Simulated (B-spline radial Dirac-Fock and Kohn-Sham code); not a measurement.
**Ac⁶²⁺: scattering cross sections and density moments**

System: Ac⁶²⁺ in the configuration [Ar] 3d9.

Level of theory: Dirac-Fock orbitals of the configuration average with a finite nucleus; a radial B-spline solver.

* Sum of ⟨r⟩: 2.936 bohr
* Sum of ⟨r²⟩: 0.4454 bohr²
* Sum of ⟨1/r⟩: 592.24 per bohr
* Langevin diamagnetic susceptibility: -0.353 × 10⁻⁶ cm³/mol
* Lamb shielding (α²/3)Σ⟨1/r⟩: 10510 ppm

Coherent scattering is the Thomson cross section weighted by f₀², without anomalous dispersion; incoherent scattering is Klein-Nishina weighted by S. The Lamb formula is the non-relativistic shielding expression. Electron correlation is left out. A dash stands where the photon energy is too low for the impulse approximation behind that column.

```csv
hν (keV),coherent (b),incoherent (b),incoherent per electron (b)
2,483.4,–,–
10,449.0,–,–
17.4793,387.8,–,–
20,364.3,–,–
30,274.1,–,–
100,58.15,8.081,0.299
500,3.632,7.219,0.267
1000,0.9738,5.520,0.204
```

Incoherent scattering overtakes coherent scattering between 100 and 500 keV.

Values without a named source are computed, but for edge energies of neutral atoms, which are taken from tables.
